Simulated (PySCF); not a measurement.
Compound: C2H7FOSi2.
Numbering: `[F:1]/[CH:2]=[CH:3]/[SiH2:4][O:5][SiH3:6]` (hydrogens: H7 on C2; H8 on C3; H9, H10 on Si4; H11, H12, H13 on Si6)

Torsions of this conformer, `[F:1]/[CH:2]=[CH:3]/[SiH2:4][O:5][SiH3:6]`: C2–C3–Si4–O5 2°, C3–Si4–O5–Si6 133°.

The closed-shell ground state was solved at several levels (PySCF, density fitting, gas phase, non-relativistic). The structure is a single PBE0-D3(BJ)/def2-SVP conformer in the gas phase; no vibrational or solvent corrections.

| level | basis functions | HOMO (eV) | LUMO (eV) | gap (eV) | dipole (D) |
| --- | --- | --- | --- | --- | --- |
| wB97X-D/def2-SVPD | 190 | -9.70 | 1.45 | 11.15 | 1.03 |
| CAM-B3LYP/pcSseg-1 | 151 | -9.08 | 0.98 | 10.06 | 1.15 |
| PBE0/pcSseg-0 | 76 | -7.76 | -0.07 | 7.69 | 1.64 |
| LC-wPBE/pcSseg-1 | 151 | -10.45 | 2.12 | 12.57 | 1.13 |
| PBE0/cc-pVTZ | 286 | -7.75 | -0.23 | 7.52 | 0.79 |
| PBE0/6-31+G* | 130 | -7.76 | -0.42 | 7.34 | 1.12 |
| PBE0/cc-pVDZ | 127 | -7.59 | 0.00 | 7.59 | 0.81 |
| PBE0/6-311+G(2d,p) | 220 | -7.80 | -0.45 | 7.35 | 0.98 |

Question: What might BHandHLYP/def2-SVPD (190 basis functions) give for the same quantities?

Answer: HOMO -8.91 eV, LUMO 0.52 eV, gap 9.43 eV, dipole 1.17 D.

Question: How much does the basis alone move the frontier levels among the 5 PBE0 rows?

Answer: The HOMO by 0.21 eV and the LUMO by 0.45 eV. By rising basis size (HOMO, LUMO in eV): pcSseg-0 -7.76, -0.07; cc-pVDZ -7.59, 0.00; 6-31+G* -7.76, -0.42; 6-311+G(2d,p) -7.80, -0.45; cc-pVTZ -7.75, -0.23.

Question: How far do the dipole and the HOMO energy spread over the levels?

Answer: The dipole runs from 0.79 to 1.64 D (mean 1.09 D) and the HOMO from -10.45 to -7.59 eV.

Cost: 9 timed runs behind this (inputs of 13 atoms) took 4.7 s to 2.5 min of wall time each (median 19 s), on one thread of Arm Neoverse V1 or Arm Neoverse V2. Among them: PBE0/pcSseg-0 NMR shielding, 4.7 s; TDDFT PBE0/6-31+G*, 15 s; CAM-B3LYP/pcSseg-1 NMR shielding, 17 s; LC-wPBE/pcSseg-1 NMR shielding, 23 s; PBE0/cc-pVTZ NMR shielding, 30 s; TDDFT wB97X-D/def2-SVPD, 2.5 min. The times give a sense of scale, and aren't a controlled comparison. The hosts were shared with other jobs, which can slow a run.
